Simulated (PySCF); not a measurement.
# Zero-point energy and free energy from harmonic frequencies

System: NO$_{2}$, charge -1, singlet, at the geometry optimised at the base level (a state made from the parent by changing its charge). Level: HF/6-31G, frequencies (PySCF). Sums are taken with unrounded values, so a last digit can differ.

Electronic energy -203.966308 Eh; harmonic frequencies (cm⁻¹, unscaled): 833, 1399, 1446. At 298.15 K and 1 atm the ideal-gas enthalpy is -203.954071 Eh and the entropy 56.53 cal/(mol K).

### Question
Work out the zero-point energy, the thermal part of the enthalpy and the Gibbs energy.

### Answer
The frequencies add up to 3677 cm⁻¹; half of that over 219474.6 cm⁻¹/Eh is 0.00838 Eh = 5.26 kcal/mol (the program: 5.26). H - E - ZPE = 2.42 kcal/mol comes from translation, rotation, pV and thermally filled vibrations (RT = 0.592 kcal/mol). TS = 298.15 × 56.53/1000 = 16.85 kcal/mol = 0.02686 Eh, so G = H - TS = -203.98093 Eh.
